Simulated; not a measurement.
Ionisation ladder of rubidium, from Rb XXIII to Rb XXXVII. Each ion is in the ground configuration listed by NIST, and IE = E(next ion) - E(this ion), with E = 0 for the bare nucleus. All-electron calculation, scalar-relativistic Kohn-Sham, r2SCAN, spin-polarised, spherical densities, finite nucleus; open shells are filled with parallel spins first (spin-orbit coupling, left out, can overturn this in heavy ions); meta-GGA in the generalised Kohn-Sham scheme; Fermi nuclear charge, rms radius 4.2036 fm. Program: a radial shooting solver on a logarithmic mesh with Libxc functionals.

species,configuration,E (hartree),"IE, Delta-SCF (eV)",-e(HOMO) (eV),HOMO,<r> HOMO (bohr),"IE, NIST (eV)",kind,error (eV)
Rb XXIII,[Ne] 3s2 3p3,-2680.07223,1025.7,1000.9,3p up,0.432,1024,semi-emp.,+1.7
Rb XXIV,[Ne] 3s2 3p2,-2642.37730,1075.5,1050.9,3p up,0.428,1080,semi-emp.,-4.5
Rb XXV,[Ne] 3s2 3p1,-2602.85260,1124.6,1100.5,3p up,0.424,1125,semi-emp.,-0.4
Rb XXVI,[Ne] 3s2,-2561.52522,1238.7,1219.8,3s,0.432,1243,semi-emp.,-3.8
Rb XXVII,[Ne] 3s1,-2516.00494,1294.6,1275.6,3s up,0.428,1294.6,semi-emp.,0.0
Rb XXVIII,[Ne],-2468.42919,3159.9,3089.8,2p,0.151,3133,semi-emp.,+26.6
Rb XXIX,[He] 2s2 2p5,-2352.30548,3300.6,3231.1,2p down,0.150,3281,semi-emp.,+19.6
Rb XXX,[He] 2s2 2p4,-2231.00994,3438.0,3370.8,2p down,0.148,3443,semi-emp.,-5.0
Rb XXXI,[He] 2s2 2p3,-2104.66702,3647.3,3572.8,2p up,0.146,3600,semi-emp.,+47.3
Rb XXXII,[He] 2s2 2p2,-1970.63078,3796.6,3722.7,2p up,0.144,3815,semi-emp.,-18.4
Rb XXXIII,[He] 2s2 2p1,-1831.10652,3942.3,3871.0,2p up,0.143,3988,semi-emp.,-45.7
Rb XXXIV,[He] 2s2,-1686.22806,4209.8,4161.0,2s,0.165,4214,semi-emp.,-4.2
Rb XXXV,[He] 2s1,-1531.52095,4358.4,4309.2,2s up,0.164,4356.9,theory,+1.5
Rb XXXVI,[He],-1371.35400,18337.0,18126.4,1s,0.0400,18305.9,theory,+31.1
Rb XXXVII,1s1,-697.48136,18979.4,18765.5,1s up,0.0395,18965.5,theory,+13.9

Reference values: NIST Atomic Spectra Database (exp. = measured, semi-emp. = semi-empirical, theory = theoretical value adopted there). Errors are taken from the NIST values before rounding. The ionisation energy per charge of the ion left behind rises most, in proportion, at Rb XXXVI ([He]), from 124.52 to 509.36 eV. Against the entries that are not theoretical the mean signed error is 0.0 % and the largest +1.3 %. Open shells are spherical and high-spin; term and fine-structure splittings are not resolved.

Timing: 15 timed runs behind this took 0.03 to 0.12 s of wall time each (median 0.07 s), on one thread (processor not recorded).
